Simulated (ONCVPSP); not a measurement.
## Building the ONCV potential for lawrencium (PW91, scalar-relativistic).

Input for ONCVPSP 4.0.1:

```
# ATOM AND REFERENCE CONFIGURATION
# atsym  z   nc   nv     iexc    psfile
  Lr 103.00   14    4  -109134      upf
#
#   n    l    f
    1    0    2.00
    2    0    2.00
    2    1    6.00
    3    0    2.00
    3    1    6.00
    3    2   10.00
    4    0    2.00
    4    1    6.00
    4    2   10.00
    4    3   14.00
    5    0    2.00
    5    1    6.00
    5    2   10.00
    6    0    2.00
    5    3   14.00
    6    1    6.00
    7    0    2.00
    7    1    1.00
#
# PSEUDOPOTENTIAL AND OPTIMIZATION
# lmax
    3
#
#   l,   rc,      ep,       ncon, nbas, qcut
    0    2.25    0.00    4    7    2.30
    1    2.75    0.00    5    9    4.70
    2    2.80    0.03    4    8    3.50
    3    1.45    0.00    3    7   12.00
#
# LOCAL POTENTIAL
# lloc, lpopt,  rc(5),   dvloc0
    4    5    1.30    3.00
#
# VANDERBILT-KLEINMAN-BYLANDER PROJECTORs
# l, nproj, debl
    0    2    0.60
    1    2    0.60
    2    2    2.10
    3    2    1.40
#
# MODEL CORE CHARGE
# icmod, fcfact, rcfact
    3    4.50    1.60
#
# LOG DERIVATIVE ANALYSIS
# epsh1, epsh2, depsh
   -3.00    5.00    0.02
#
# OUTPUT GRID
# rlmax, drl
    6.00    0.01
#
# TEST CONFIGURATIONS
# ncnf
    4
# nvcnf
#   n    l    f
    4
    5    3   14.00
    6    1    6.00
    7    0    2.00
    7    1    0.00
#
    4
    5    3   14.00
    6    1    6.00
    7    0    1.00
    7    1    0.00
#
    4
    5    3   14.00
    6    1    6.00
    7    0    0.00
    7    1    0.00
#
    4
    5    3   13.00
    6    1    6.00
    7    0    2.00
    7    1    1.00
#
```

Command:

```bash
oncvpsp.x < Lr.dat > Lr.out
```

Output (shortened: citation, most of the input echo, consistency checks and plot data are left out):

```
ONCVPSP  (Optimized Norm-Conservinng Vanderbilt PSeudopotential)
scalar-relativistic version 4.0.1

#   n    l    f        energy (Ha)
    1    0    2.00    -5.6727575E+03
    2    0    2.00    -1.1100044E+03
    2    1    6.00    -8.7580199E+02
    3    0    2.00    -2.8996727E+02
    3    1    6.00    -2.2667227E+02
    3    2   10.00    -1.8190214E+02
    4    0    2.00    -7.8593296E+01
    4    1    6.00    -5.8066203E+01
    4    2   10.00    -4.1002597E+01
    4    3   14.00    -2.4083045E+01
    5    0    2.00    -1.8464321E+01
    5    1    6.00    -1.1831919E+01
    5    2   10.00    -5.9037622E+00
    6    0    2.00    -2.7104651E+00
    5    3   14.00    -5.2794229E-01
    6    1    6.00    -1.1910520E+00
    7    0    2.00    -2.4376258E-01
    7    1    1.00    -7.0385533E-02

Reference configufation results
  iterations    41
  all-electron total energy (Ha)   -3.75518871D+04

Begin loop to  construct optimized pseudo wave functions
and semi-local pseudopoentials for all angular momenta

   Wellstate for l =  0  n =  8
     eigenvalue =   0.3562
     asymptotic potential =   0.8562
     half-point radius =  5.9931

Calculating optimized projector #   1

 for l=   0

    Fraction of norm inside rc  0.155157
    Optimizing pswf for qcut=   2.31 a_B^-1,  ecut=   2.66 Ha

optimize: ERROR ps0norm > uunorm, code will stop
```

The run stopped because the continuity conditions at rc already need more norm inside rc than the all-electron wave has, so norm conservation cannot be met.

The run took about 0.39 s on one core of a shared server CPU.
